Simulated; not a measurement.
Computed with an electronic-structure code on PBE0-D4/def2-TZVP structures; ΔE is electronic, products minus reactants. CCSD(T)/CBS adds triple-zeta CCSD(T) − MP2 to the extrapolated MP2 energy (def2 sets, frozen cores). This one scheme is used for every species. DFT in def2-TZVPP. B3LYP here is the variant with VWN-RPA as its local correlation; programs differ in this. Elements past krypton have def2 core potentials. For I outer-core shells are correlated without core-valence functions, which leaves a few kJ/mol of doubt a bond. Each species was taken in one conformer, which may not be the lowest.

`FC[SiH2]I` + NH₃ → `N[SiH2]I` + fluoromethane  (ligand exchange at the Si–C bond)

```json
{"level": "B3LYP-D4", "ΔE (kJ/mol)": "-79.1", "difference from CCSD(T)/CBS": "-1.2"}
{"level": "B3LYP", "ΔE (kJ/mol)": "-81.2", "difference from CCSD(T)/CBS": "-3.3"}
{"level": "MP2/def2-TZVPP", "ΔE (kJ/mol)": "-82.2", "difference from CCSD(T)/CBS": "-4.3"}
{"level": "SCS-MP2/def2-TZVPP", "ΔE (kJ/mol)": "-83.1", "difference from CCSD(T)/CBS": "-5.2"}
{"level": "CCSD/def2-TZVPP", "ΔE (kJ/mol)": "-79.7", "difference from CCSD(T)/CBS": "-1.8"}
{"level": "CCSD(T)/def2-TZVPP", "ΔE (kJ/mol)": "-78.1", "difference from CCSD(T)/CBS": "-0.2"}
{"level": "HF/def2-QZVPP", "ΔE (kJ/mol)": "-93.3", "difference from CCSD(T)/CBS": "-15.4"}
{"level": "MP2/def2-QZVPP", "ΔE (kJ/mol)": "-82.3", "difference from CCSD(T)/CBS": "-4.4"}
{"level": "HF/CBS(def2)", "ΔE (kJ/mol)": "-93.4", "difference from CCSD(T)/CBS": "-15.5"}
{"level": "CCSD/CBS(def2)", "ΔE (kJ/mol)": "-79.6", "difference from CCSD(T)/CBS": "-1.7"}
{"level": "CCSD(T)/CBS", "ΔE (kJ/mol)": "-77.9", "difference from CCSD(T)/CBS": "0"}
```

Largest T1 diagnostic among the species: 0.010.

From PBE to PBE0 (25 % exact exchange), in def2-TZVPP and without D4, ΔE moves by −4.2 kJ/mol. In def2-TZVPP, CCSD(T) changes the Hartree–Fock value by +14.7 kJ/mol (the triples alone add +1.7 kJ/mol) and MP2 changes it by +10.5 kJ/mol.

CCSD(T)/CBS has its own doubt, a few kJ/mol and more with outer-core shells, so smaller differences from it don't rank the levels.

Wall times of runs on species here (4 to 8 atoms): PBE0-D4/def2-TZVPP single point (4 runs), 0.46 to 2.7 s each on 2 to 4 threads; B3LYP-D4/def2-TZVPP single point (4 runs), 0.8 to 3.8 s each on 2 to 4 threads; PBE0-D4/def2-TZVP vibrational analysis (3 runs), 7.5 to 89 s each on 2 threads; CCSD(T)/def2-QZVPP single point (2 runs), 10 to 16 s each on 2 threads; MP2/def2-QZVPP single point (2 runs), 14 s each on 2 to 4 threads; CCSD(T)/def2-TZVPP single point (4 runs), 1.5 s to 2 min each on 2 to 4 threads. They ran on AMD EPYC 7R13 or Arm Neoverse V1 (where recorded). Some hosts were shared, and the program was a development build.
